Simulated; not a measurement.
`C[S][Al]([F])[F]` + `[AlH2][S][SiH3]` → `[F][Al]([F])[S][AlH2]` + `CS[SiH3]` at 500 K and 1 bar (redistribution).

Isolated molecules relaxed with PBE0-D4/def2-TZVP; ΔE leaves out vibrations. CCSD(T)/CBS adds triple-zeta CCSD(T) − MP2 to the extrapolated MP2 energy (def2 sets, frozen cores). Each species was taken in one conformer, which may not be the lowest. Close contacts that the SMILES don't draw, and that count in the energies: Al···F 1.99 Å in `[F][Al]([F])[S][AlH2]`.

```csv
species,CCSD(T)/CBS energy (Eh),H − E (kJ/mol),S (J/(mol·K))
`C[S][Al]([F])[F]`,-879.43566,161.0,418.0
`[AlH2][S][SiH3]`,-931.92152,148.1,386.9
`[F][Al]([F])[S][AlH2]`,-1082.83856,103.5,408.6
`CS[SiH3]`,-728.52947,205.2,363.4
```

H − E and S are ideal-gas, rigid-rotor, harmonic terms from PBE0-D4/def2-TZVP, for one conformer and one mirror image of each species. 1 Eh = 2625.50 kJ/mol, R = 8.31446 J/(mol·K).

**Question.** By hand: ΔE, ΔH, ΔS and ΔG.

**Answer.** ΔE = (-1082.83856) + (-728.52947) − (-879.43566) − (-931.92152) = -0.01085 Eh = -28.5 kJ/mol. Δ(H − E) = 103.5 + 205.2 − 161.0 − 148.1 = -0.4, so ΔH = -28.9 kJ/mol. ΔS = 408.6 + 363.4 − 418.0 − 386.9 = -32.9 J/(mol·K). ΔG = -28.9 − 500 × (-32.9)/1000 = -12.4 kJ/mol.

**Question.** By hand: the equilibrium constant, and the temperature at which ΔG would vanish if ΔH and ΔS stayed fixed.

**Answer.** log₁₀ K = −ΔG/(RT ln 10) = 1.3. ΔG = 0 at ΔH/ΔS = 878 K.

TΔS isn't small against ΔH here. A doubt of 5 kJ/mol in ΔE shifts log₁₀ K by 0.5 here. Other conformers and mirror images would add mixing entropy, several J/(mol·K) or more a flexible species. Modes under 60 cm⁻¹, often nearly free rotors, make the harmonic entropy too high. These are equilibria of isolated gas molecules and say nothing of rates. Largest T1 diagnostic: 0.012 (customary marks: 0.02 for closed shells, 0.045 for open ones).

Wall times of runs on species here (7 to 9 atoms): PBE0-D4/def2-TZVP relaxation (4 runs), 6.5 to 71 s each; PBE0-D4/def2-TZVP vibrational analysis (4 runs), 39 s to 4.4 min each. They ran on 2 to 4 threads of various Arm Neoverse and Intel Xeon processors (where recorded). Some hosts were shared, and the program was a development build.
